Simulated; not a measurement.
Results of a calculation; reference values are marked as such.
Kinetic energies: the exact non-interacting value of the Kohn-Sham orbitals and orbital-free approximations, as 100 (|E| - |E exact|)/|E exact|, negative where the magnitude is too small. Species: S4+ [Ne] 3s2; Rn26+ [Kr] 4d10 4f14; Hs8+ [Rn] 5f14; N [He] 2s2 2p3; Cl2+ [Ne] 3s2 3p3. Code: a radial shooting solver on a logarithmic mesh with Libxc functionals. Model: non-relativistic Kohn-Sham, r2SCAN, spin-polarised, spherical densities, point nucleus; meta-GGA in the generalised Kohn-Sham scheme. Every spin shell is full or empty, so the densities are truly spherical. Functionals are evaluated on that one density, not self-consistently.

functional           S4+    Rn26+     Hs8+        N     Cl2+
exact (hartree)  393.410  21587.0  37539.7  54.4338  458.293
Thomas-Fermi       -7.30    -4.56    -4.18    -9.06    -7.14
TF + vW           +54.40   +30.57   +27.84   +72.00   +52.76
TF + vW/9          -0.44    -0.66    -0.62    -0.06    -0.49
TF + vW/5          +5.04    +2.47    +2.23    +7.15    +4.84
APBEK              +0.36    +0.05    +0.06    +0.30    +0.33
Perdew 92          -0.43    -0.65    -0.61    -0.04    -0.47
PG1               +25.46   +12.40   +11.08   +38.22   +24.41
Ernzerhof          +0.22    -0.43    -0.44    +1.41    +0.13

Time and hardware: 5 timed runs behind this needed 0.12 to 0.32 s of wall time each (median 0.14 s), on one thread (processor not recorded).
